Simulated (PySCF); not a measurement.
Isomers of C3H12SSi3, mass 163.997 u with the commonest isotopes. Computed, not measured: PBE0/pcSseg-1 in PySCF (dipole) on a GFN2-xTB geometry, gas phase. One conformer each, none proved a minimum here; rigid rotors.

Problem. Order these by rotational constant C, largest first.
A. `[CH2:1]=[CH:2][CH2:3][SiH2:4][SiH2:5][S:6][SiH3:7]` with C1–C2–C3–Si4 -95°, C2–C3–Si4–Si5 61°, C3–Si4–Si5–S6 59°, Si4–Si5–S6–Si7 72°
B. `[CH2:1]=[CH:2][SiH2:3][SiH2:4][SiH2:5][S:6][CH3:7]` with C1–C2–Si3–Si4 -108°, C2–Si3–Si4–Si5 -13°, Si3–Si4–Si5–S6 -47°, Si4–Si5–S6–C7 177°
C. `[CH3:1][C:2](=[S:3])[C@@H:4]([SiH3:5])[SiH2:6][SiH3:7]` with C1–C2–C4–Si5 147°, C2–C4–Si6–Si7 174°
D. `[CH2:1]=[CH:2][SiH2:3][CH2:4][SiH2:5][S:6][SiH3:7]` with C1–C2–Si3–C4 10°, C2–Si3–C4–Si5 70°, Si3–C4–Si5–S6 -176°, C4–Si5–S6–Si7 -168°
E. `[SiH3:1][CH2:2][C@@H:3]1[CH2:4][Si@@H:5]([SH:6])[SiH2:7]1` with Si1–C2–C3–C4 -62°, C4–Si5–S6–H 47°, C2–C3–C4–Si5 -136°, C3–C4–Si5–S6 -107°, C4–Si5–Si7–C3 -7°, C2–C3–Si7–Si5 132°

Solution. C (593.5 MHz), A (576.8 MHz), B (549.3 MHz), E (483.2 MHz), D (417.0 MHz).

Problem. Order these by out-of-plane moment Σ m c² = (Ia + Ib − Ic)/2, largest first.
A. `[CH3:1][C:2](=[S:3])[C@@H:4]([SiH3:5])[SiH2:6][SiH3:7]` with C1–C2–C4–Si5 147°, C2–C4–Si6–Si7 174°
B. `[CH2:1]=[CH:2][SiH2:3][SiH2:4][SiH2:5][S:6][CH3:7]` with C1–C2–Si3–Si4 -108°, C2–Si3–Si4–Si5 -13°, Si3–Si4–Si5–S6 -47°, Si4–Si5–S6–C7 177°
C. `[CH2:1]=[CH:2][CH2:3][SiH2:4][SiH2:5][S:6][SiH3:7]` with C1–C2–C3–Si4 -95°, C2–C3–Si4–Si5 61°, C3–Si4–Si5–S6 59°, Si4–Si5–S6–Si7 72°
D. `[SiH3:1][CH2:2][C@@H:3]1[CH2:4][Si@@H:5]([SH:6])[SiH2:7]1` with Si1–C2–C3–C4 -62°, C4–Si5–S6–H 47°, C2–C3–C4–Si5 -136°, C3–C4–Si5–S6 -107°, C4–Si5–Si7–C3 -7°, C2–C3–Si7–Si5 132°
E. `[CH3:1][C:2](=[S:3])[CH2:4][SiH:5]([SiH3:6])[SiH3:7]` with C1–C2–C4–Si5 93°, C2–C4–Si5–Si6 -177°
F. `[CH2:1]=[CH:2][SiH2:3][CH2:4][SiH2:5][S:6][SiH3:7]` with C1–C2–Si3–C4 10°, C2–Si3–C4–Si5 70°, Si3–C4–Si5–S6 -176°, C4–Si5–S6–Si7 -168°

Solution. C (100.52 u·Å²), A (74.67 u·Å²), B (69.74 u·Å²), E (59.27 u·Å²), F (57.33 u·Å²), D (44.69 u·Å²).

Problem. Order these by radius of gyration √(Σ m r²/M), largest first.
A. `[CH3:1][C:2](=[S:3])[CH2:4][SiH:5]([SiH3:6])[SiH3:7]` with C1–C2–C4–Si5 93°, C2–C4–Si5–Si6 -177°
B. `[CH3:1][C:2](=[S:3])[C@@H:4]([SiH3:5])[SiH2:6][SiH3:7]` with C1–C2–C4–Si5 147°, C2–C4–Si6–Si7 174°
C. `[CH2:1]=[CH:2][SiH2:3][SiH2:4][SiH2:5][S:6][CH3:7]` with C1–C2–Si3–Si4 -108°, C2–Si3–Si4–Si5 -13°, Si3–Si4–Si5–S6 -47°, Si4–Si5–S6–C7 177°
D. `[SiH3:1][CH2:2][C@@H:3]1[CH2:4][Si@@H:5]([SH:6])[SiH2:7]1` with Si1–C2–C3–C4 -62°, C4–Si5–S6–H 47°, C2–C3–C4–Si5 -136°, C3–C4–Si5–S6 -107°, C4–Si5–Si7–C3 -7°, C2–C3–Si7–Si5 132°
E. `[CH2:1]=[CH:2][SiH2:3][CH2:4][SiH2:5][S:6][SiH3:7]` with C1–C2–Si3–C4 10°, C2–Si3–C4–Si5 70°, Si3–C4–Si5–S6 -176°, C4–Si5–S6–Si7 -168°

Solution. E (2.782 Å), D (2.579 Å), C (2.457 Å), A (2.427 Å), B (2.376 Å).

```json
{"SMILES": "C=C[SiH2][SiH2][SiH2]SC", "point group": "C1", "Ia (u·Å²)": "334.55", "Ib (u·Å²)": "725.01", "Ic (u·Å²)": "920.08", "κ": "-0.69", "μa (D)": "0.47", "μb (D)": "0.22", "μc (D)": "1.34"}
{"SMILES": "C=CC[SiH2][SiH2]S[SiH3]", "point group": "C1", "Ia (u·Å²)": "273.07", "Ib (u·Å²)": "804.14", "Ic (u·Å²)": "876.16", "κ": "-0.92", "μa (D)": "0.39", "μb (D)": "1.66", "μc (D)": "0.02"}
{"SMILES": "[SiH3]C[C@@H]1C[Si@@H](S)[SiH2]1", "point group": "C1", "Ia (u·Å²)": "224.52", "Ib (u·Å²)": "910.84", "Ic (u·Å²)": "1045.98", "κ": "-0.92", "μa (D)": "1.48", "μb (D)": "0.91", "μc (D)": "0.18"}
{"SMILES": "C=C[SiH2]C[SiH2]S[SiH3]", "point group": "C1", "Ia (u·Å²)": "175.62", "Ib (u·Å²)": "1151.12", "Ic (u·Å²)": "1212.08", "κ": "-0.98", "μa (D)": "0.69", "μb (D)": "0.59", "μc (D)": "0.89"}
{"SMILES": "CC(=S)[C@@H]([SiH3])[SiH2][SiH3]", "point group": "C1", "Ia (u·Å²)": "275.92", "Ib (u·Å²)": "724.94", "Ic (u·Å²)": "851.52", "κ": "-0.83", "μa (D)": "1.60", "μb (D)": "1.30", "μc (D)": "1.83"}
{"SMILES": "CC(=S)C[SiH]([SiH3])[SiH3]", "point group": "C1", "Ia (u·Å²)": "319.90", "Ib (u·Å²)": "705.53", "Ic (u·Å²)": "906.90", "κ": "-0.69", "μa (D)": "1.49", "μb (D)": "2.10", "μc (D)": "0.95"}
```

Run times: 6 timed runs behind this (PBE0/pcSseg-1 NMR shielding; inputs of 19 atoms) needed 44 to 97 s of wall time each (median 75 s), on one thread of Arm Neoverse N1 or Arm Neoverse V1. The hosts were shared with other jobs, which can slow a run.
